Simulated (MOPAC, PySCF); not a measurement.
Ligands exchanged one at a time, Sn CH3-C2H5. Gas-phase values, no solvent. One relaxed conformer stands for each flexible species; it need not be the lowest. Strings in code marks are SMILES.

Quantity: redistribution energy (mixed species minus the weighted end members), in kcal/mol. Semi-empirical values (MOPAC) are differences of heats of formation.

Level 1: B3LYP/6-31G* (LANL2DZ on Sn) // B3LYP-D3(BJ)/def2-SVP (PySCF)
Level 2: PBE/6-31G* (LANL2DZ on Sn) // B3LYP-D3(BJ)/def2-SVP (PySCF)
Level 3: AM1 // B3LYP-D3(BJ)/def2-SVP (MOPAC)
Level 4: PM3 // B3LYP-D3(BJ)/def2-SVP (MOPAC)

| species | level 1 | level 2 | level 3 | level 4 |
|---|---|---|---|---|
| 1 of 4 CH3 replaced by C2H5: `[CH3][Sn]([CH3])([CH2]C)[CH3]` (C–C–Sn–C torsion 60°) | -0.24 | -0.16 | -0.02 | 0.09 |
| 2 of 4 CH3 replaced by C2H5: `C[CH2][Sn]([CH3])([CH3])[CH2]C` (C–C–Sn–C torsion -60°, C–Sn–C–C torsion 60°) | -0.44 | -0.29 | -0.09 | 0.12 |
| 3 of 4 CH3 replaced by C2H5: `C[CH2][Sn]([CH2]C)([CH2]C)[CH3]` | -0.32 | -0.17 | [?] | [?] |

Question: Complete the blanks.

Answer: 
- 3 of 4 CH3 replaced by C2H5: `C[CH2][Sn]([CH2]C)([CH2]C)[CH3]`, level 3: 0.08
- 3 of 4 CH3 replaced by C2H5: `C[CH2][Sn]([CH2]C)([CH2]C)[CH3]`, level 4: 0.23
